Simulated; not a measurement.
Reactions of BH₅OSn (`[BH2][SnH2][OH]`).

Gas-phase electronic energies from the program, PBE0-D4/def2-TZVP geometries. CBS: MP2 limit from def2 TZ/QZ plus the TZ coupled-cluster correction, frozen cores. This one scheme is used for every species, atoms too. Functionals use def2-TZVPP. Open shells (•) are unrestricted, without spin–orbit coupling. Spin–orbit coupling would lower the free atoms: a little for B, O; strongly for Sn. def2 core potentials past Kr. Bonds to Ge, Se, Sn are less sure, by a few kJ/mol each and by 10 to 20 or more in all where they break to atoms, as the def2 sets lack core-valence functions. Scalar relativity is left out up to krypton. One conformer a species, not always the lowest.

| reaction | HF/CBS(def2) (kJ/mol) | ωB97M-V (kJ/mol) |
| --- | --- | --- |
| `[BH2][SnH2][OH]` → B• + 5 H• + O• + Sn• | 1652 | 2297 |
| `[BH2][SnH2][OH]` + `BF` → `[BH2][SnH2][BH]F` + H₂O | 49 | 28 |
| `[BH2][SnH2][OH]` + H₂Se → `[OH][SnH2][SeH]` + BH₃ | -104 | -94 |
| `[BH2][SnH2][OH]` + `CF` → `[BH2][SnH2][CH2]F` + H₂O | 69 | 50 |
| `[BH2][SnH2][OH]` + `B[SiH2]O` → `BO[SiH2]B` + `[OH][SnH3]` | -167 | -159 |
| `[BH2][SnH2][OH]` + `[OH][GeH2][F]` → `B[O][GeH2][F]` + `[OH][SnH3]` | -162 | -155 |
| `[BH2][SnH2][OH]` + `N[SiH3]` → `[OH][SnH2][NH][SiH3]` + BH₃ | -33 | -26 |
| `[BH2][SnH2][OH]` + `[SiH3][SiH3]` → `[BH2][SnH2][SiH2][SiH3]` + H₂O | 0 | -23 |
| `[BH2][SnH2][OH]` + `OB1CO1` → `BOB1CO1` + `[OH][SnH3]` | -146 | -133 |
| `[BH2][SnH2][OH]` + `O[SiH3]` → `[OH][SnH2][O][SiH3]` + BH₃ | -74 | -57 |

Give the CCSD(T)/CBS values in the same order. (Estimate.)

The calculation gave: 2312, 26, -96, 49, -150, -147, -30, -29, -127, -60 kJ/mol.

Largest T1 diagnostic: 0.015, for `[BH2][SnH2][BH]F`.

Wall times of runs on species here (3 to 13 atoms): PBE0-D4/def2-TZVPP single point (22 runs), 0.2 to 3.8 s each; wB97M-V/def2-TZVPP single point (22 runs), 0.55 to 16 s each; PBE0-D4/def2-TZVP relaxation (22 runs), 0.8 s to 3.1 min each; PBE0-D4/def2-TZVP vibrational analysis (20 runs), 0.8 s to 3.2 min each. They ran on 2 to 4 threads of various AMD EPYC, Arm Neoverse and Intel Xeon processors (where recorded). Some hosts were shared, so the times are rough. The program was a development build.
